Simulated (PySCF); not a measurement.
C$_{5}$H$_{13}$InO (SMILES CC(C)[O][In]([CH3])[CH3]), singlet, geometry from GFN2-xTB (such geometries of metal compounds can be far from the true shape) (all electrons, no relativity). Base run: CASSCF(2,3)/STO-3G run with PySCF.

PySCF was given this input:
```python
from pyscf import gto, scf, mcscf
import numpy

mol = gto.Mole()
mol.atom = '''
    In   -0.07540473    0.40594991    0.69658409
    C    -0.50251034   -1.49667556    1.83211939
    H     0.43591032   -2.01731152    2.01117610
    H    -1.17071347   -2.13379137    1.25702153
    H    -0.96232192   -1.24236455    2.78126550
    C     0.03994387    2.56959745    1.22732074
    H     0.40410484    3.08169254    0.34102292
    H     0.72359867    2.71504303    2.06022730
    H    -0.94699796    2.93783634    1.49743207
    O     0.38905999    0.38138093   -1.24736083
    C     0.38295580   -0.68023781   -2.14526908
    C    -1.03720582   -1.19051486   -2.39935818
    C     1.27936612   -1.82931144   -1.67788003
    H     0.78611312   -0.28922534   -3.09570165
    H    -1.44524020   -1.59073257   -1.46785432
    H    -1.03900887   -1.96842045   -3.15937801
    H    -1.66637296   -0.36610190   -2.72890319
    H     2.27692298   -1.44704619   -1.46686554
    H     0.86443380   -2.25829692   -0.76328308
    H     1.34662585   -2.60102071   -2.44149039
'''
mol.basis = 'sto-3g'
mol.verbose = 3
mol.build()

mf = scf.RHF(mol)
mf.kernel()
mc = mcscf.CASSCF(mf, 3, 2)
mc.fix_spin_(ss=0.0)
mc.kernel()
occ = numpy.linalg.eigvalsh(mc.fcisolver.make_rdm1(mc.ci, mc.ncas, mc.nelecas))[::-1]
ss = mc.fcisolver.spin_square(mc.ci, mc.ncas, mc.nelecas)[0]
print('natural occupations', occ.round(4), ' <S^2>', round(ss, 4))
```

The base run was repeated with changes; each row names its change, and settings that it needs were set with it.

| change | ΔE vs base (mEh) | natural occupations | <S^2> of the state | core-seconds (rough) |
|---|---|---|---|---|
| base | 0.000 | 1.97 0.03 0.00 | 0.00 | 20 |
| conv_tol = 1e-5 | 0.006 | 1.97 0.03 0.00 | 0.00 | 20 |
| correction = SC-NEVPT2 | -319.5 | 1.97 0.03 0.00 | 0.00 | 20 |
| orbitals = fixed (CASCI); correction = SC-NEVPT2 | -319.1 | 2.00 0.00 0.00 | 0.00 | 2 |
| orbitals = fixed (CASCI) | ? | 2.00 0.00 0.00 | 0.00 | 2 |
| active space = 8 electrons, 6 orbitals | ? | ? | 0.00 | 20 |
| state_average = 2 states | 20.328 | - | - | 5 |
| solver = newton | ? | 1.98 0.02 0.00 | 0.00 | 9 |
| active space = 4 electrons, 5 orbitals | -24.416 | 1.98 1.97 0.03 0.02 0.00 | 0.00 | 30 |
| start = MP2 natural orbitals | -2.896 | 1.98 0.02 0.00 | 0.00 | 7 |
| active space = 6 electrons, 7 orbitals | -27.074 | 1.97 1.97 1.96 0.04 0.03 0.02 0.00 | 0.00 | 30 |

**Question.** Complete the blanks.

**Answer.** 
- orbitals = fixed (CASCI), ΔE vs base (mEh): 14.358
- active space = 8 electrons, 6 orbitals, ΔE vs base (mEh): -13.309
- active space = 8 electrons, 6 orbitals, natural occupations: 2.00 2.00 1.98 1.97 0.04 0.02
- solver = newton, ΔE vs base (mEh): 2.368

Active orbitals are taken around the Fermi level unless the row says otherwise; CASSCF can end in different local minima, and two programs can end on different orbitals. State-averaged rows give the lowest state.
